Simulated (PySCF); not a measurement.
Intended: C₄H₉FOSi (SMILES C=C[Si](O)(F)CC), singlet, geometry from GFN2-xTB, PySCF with CASSCF(6,7)/STO-3G.

PySCF was given this input:
```python
from pyscf import gto, scf, mcscf
import numpy

mol = gto.M(
    atom='''
C     2.715956   -0.859554    0.203057
C     1.726823   -0.237708    0.826698
Si    0.085670    0.226298    0.032721
O    -0.334690    1.775095    0.272203
F     0.298488    0.059971   -1.571344
C    -1.387278   -0.833664    0.580515
C    -2.684300   -0.471531   -0.140292
H     2.636672   -1.139782   -0.834250
H     3.644496   -1.111101    0.692570
H     1.860620    0.019470    1.870479
H     0.143582    2.491486   -0.138978
H    -1.162149   -1.886648    0.403172
H    -1.537899   -0.727716    1.655119
H    -3.501870   -1.105892    0.197836
H    -2.947357    0.564672    0.054655
H    -2.571550   -0.598416   -1.214081
''',
    basis='sto-3g',
    charge=0,
    spin=0,
    verbose=4,
)

mf = scf.RHF(mol)
mf.kernel()
mc = mcscf.CASSCF(mf, 7, 6)
mc.fix_spin_(ss=0.0)
mc.max_cycle_macro = 1
mc.kernel()
occ = numpy.linalg.eigvalsh(mc.fcisolver.make_rdm1(mc.ci, mc.ncas, mc.nelecas))[::-1]
ss = mc.fcisolver.spin_square(mc.ci, mc.ncas, mc.nelecas)[0]
print('natural occupations', occ.round(4), ' <S^2>', round(ss, 4))
```

The log (banner, timings and long lists left out):

```
max_cycle_macro = 1
max_cycle_micro = 4
conv_tol = 1e-07
conv_tol_grad = None
orbital rotation max_stepsize = 0.02
orbital rotation threshold for CI restart = 0.01
augmented hessian ah_max_cycle = 30
augmented hessian ah_conv_tol = 1e-12
augmented hessian ah_linear dependence = 1e-14
augmented hessian ah_level shift = 1e-08
augmented hessian ah_start_tol = 2.5
augmented hessian ah_start_cycle = 3
augmented hessian ah_grad_trust_region = 3
kf_trust_region = 3
kf_interval = 4
ci_response_space = 4
ci_grad_trust_region = 3
with_dep4 0
natorb = False
canonicalization = True
sorting_mo_energy = False
ao2mo_level = 2
internal_rotation = False
******** <class 'pyscf.fci.addons.SpinPenaltyFCISolver'> ********
max. cycles = 50
conv_tol = 1e-08
davidson only = True
linear dependence = 1e-12
level shift = 0.001
max iter space = 12
nroots = 1
pspace_size = 400
spin = None
CASCI E = -612.409578181607  S^2 = 0.0000000
Set conv_tol_grad to 0.000316228
macro iter   1 ( 21 JK    4 micro), CASSCF E = -612.427275244802  dE = -1.76970632e-02  S^2 = 0.0000000
               |grad[o]|=0.0307  |grad[c]|=0.0283  |ddm|=0.0612  |maxRot[o]|=0.285
1-step CASSCF not converged,   1 macro ( 21 JK   4 micro) steps
CASSCF canonicalization
Density matrix diagonal elements [1.99402352 1.97721917 1.89901459 0.1080901  0.01020802 0.00489182
 0.00655278]
CASSCF energy = -612.427275244802
CASCI E = -612.427275244802  E(CI) = -6.98926996004025  S^2 = 0.0000000
natural occupations [1.9944e+00 1.9852e+00 1.8907e+00 1.0960e-01 1.3900e-02 5.3000e-03
 9.0000e-04]  <S^2> 0.0
```

Problem. Find the mistake and give the fix.

Solution. max_cycle_macro is too small. The run doesn't converge: `1-step CASSCF not converged,   1 macro ( 21 JK   4 micro) steps`. Mend: leave the default.
```diff
 mc.fix_spin_(ss=0.0)
-mc.max_cycle_macro = 1
 mc.kernel()
```
The mended run converges to -612.45784 Eh.
